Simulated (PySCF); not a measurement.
Frontier levels across methods

BGeH9Si2.
Z-matrix (Å and degrees, PBE0-D3(BJ)/def2-SVP geometry), rows numbered from 1:
```
B 
Si  1  1.9942
Si  2  2.3517  1  108.81
Ge  2  2.3938  1  108.58  3  -113.16
H   1  1.2076  2  123.28  3  -123.12
H   1  1.2094  2  118.39  3    56.91
H   2  1.4984  1  116.07  3   123.74
H   3  1.4956  2  110.05  1  -177.55
H   3  1.4957  2  111.52  1    61.79
H   3  1.4956  2  108.92  1   -58.21
H   4  1.5407  2  109.21  1    58.23
H   4  1.5409  2  109.87  1   177.49
H   4  1.5411  2  111.65  1   -61.97
```

Basis pcSseg-1 throughout (PySCF), one geometry. The structure is a single PBE0-D3(BJ)/def2-SVP conformer in the gas phase; no vibrational or solvent corrections. The calculation is non-relativistic, for germanium too.

Question: How do the orbital energies, the gap and the dipole change with the method?

Answer: 
```json
{"method": "BLYP", "kind": "GGA", "HOMO (eV)": "-6.79", "LUMO (eV)": "-3.28", "gap (eV)": "3.52", "μ (D)": "0.11", "SCF cycles": "12"}
{"method": "B97-D", "kind": "GGA", "HOMO (eV)": "-6.91", "LUMO (eV)": "-3.26", "gap (eV)": "3.65", "μ (D)": "0.14", "SCF cycles": "12"}
{"method": "OPBE", "kind": "GGA", "HOMO (eV)": "-6.93", "LUMO (eV)": "-3.28", "gap (eV)": "3.65", "μ (D)": "0.04", "SCF cycles": "12"}
{"method": "PBE", "kind": "GGA", "HOMO (eV)": "-6.94", "LUMO (eV)": "-3.46", "gap (eV)": "3.48", "μ (D)": "0.07", "SCF cycles": "12"}
{"method": "KT2", "kind": "GGA", "HOMO (eV)": "-6.99", "LUMO (eV)": "-3.46", "gap (eV)": "3.53", "μ (D)": "0.07", "SCF cycles": "12"}
{"method": "LDA", "kind": "LDA", "HOMO (eV)": "-7.01", "LUMO (eV)": "-3.72", "gap (eV)": "3.29", "μ (D)": "0.11", "SCF cycles": "12"}
{"method": "KT3", "kind": "GGA", "HOMO (eV)": "-7.01", "LUMO (eV)": "-3.34", "gap (eV)": "3.67", "μ (D)": "0.09", "SCF cycles": "11"}
{"method": "BP86", "kind": "GGA", "HOMO (eV)": "-7.05", "LUMO (eV)": "-3.53", "gap (eV)": "3.52", "μ (D)": "0.08", "SCF cycles": "12"}
{"method": "B97-2", "kind": "global hybrid", "HOMO (eV)": "-7.82", "LUMO (eV)": "-2.53", "gap (eV)": "5.29", "μ (D)": "0.23", "SCF cycles": "10"}
{"method": "B3LYP", "kind": "global hybrid", "HOMO (eV)": "-7.84", "LUMO (eV)": "-2.74", "gap (eV)": "5.10", "μ (D)": "0.22", "SCF cycles": "10"}
{"method": "PBE0", "kind": "global hybrid", "HOMO (eV)": "-8.05", "LUMO (eV)": "-2.56", "gap (eV)": "5.49", "μ (D)": "0.20", "SCF cycles": "10"}
{"method": "mPW1PW91", "kind": "global hybrid", "HOMO (eV)": "-8.08", "LUMO (eV)": "-2.54", "gap (eV)": "5.54", "μ (D)": "0.22", "SCF cycles": "10"}
{"method": "BHandHLYP", "kind": "global hybrid", "HOMO (eV)": "-8.95", "LUMO (eV)": "-1.54", "gap (eV)": "7.41", "μ (D)": "0.39", "SCF cycles": "10"}
{"method": "CAM-B3LYP", "kind": "range-separated hybrid", "HOMO (eV)": "-9.24", "LUMO (eV)": "-1.47", "gap (eV)": "7.77", "μ (D)": "0.32", "SCF cycles": "11"}
{"method": "wB97X-D", "kind": "range-separated hybrid", "HOMO (eV)": "-9.79", "LUMO (eV)": "-0.73", "gap (eV)": "9.05", "μ (D)": "0.33", "SCF cycles": "12"}
{"method": "HF", "kind": "Hartree–Fock", "HOMO (eV)": "-10.35", "LUMO (eV)": "0.89", "gap (eV)": "11.25", "μ (D)": "0.60", "SCF cycles": "10"}
{"method": "LC-wPBE", "kind": "range-separated hybrid", "HOMO (eV)": "-10.51", "LUMO (eV)": "-0.35", "gap (eV)": "10.16", "μ (D)": "0.38", "SCF cycles": "13"}
```

The HOMO spans 3.72 eV, from BLYP down to LC-wPBE, and the gap runs from 3.29 eV (LDA) to 11.25 eV (HF). Over the methods BLYP (0 %), B97-D (0 %), OPBE (0 %), PBE (0 %), KT2 (0 %), LDA (0 %), KT3 (0 %), BP86 (0 %), B97-2 (21 %), B3LYP (20 %), PBE0 (25 %), mPW1PW91 (25 %), BHandHLYP (50 %), HF (100 %), a straight line through the gap against the share of exact exchange rises by 0.77 eV for each 10 % (correlation coefficient 0.999). The dipole ranges from 0.04 D (OPBE) to 0.60 D (HF). This basis has no diffuse functions.

Run times: 17 timed runs behind this (inputs of 13 atoms) took 12 to 30 s of wall time each (median 21 s), on one thread of Arm Neoverse V1. Of these: HF/pcSseg-1 NMR shielding, 12 s; BHandHLYP/pcSseg-1 NMR shielding, 16 s; KT3/pcSseg-1 NMR shielding, 20 s; LDA/pcSseg-1 NMR shielding, 21 s; BP86/pcSseg-1 NMR shielding, 22 s; CAM-B3LYP/pcSseg-1 NMR shielding, 30 s. The times give a sense of scale, and aren't a controlled comparison. The hosts were shared, so the times are rough.
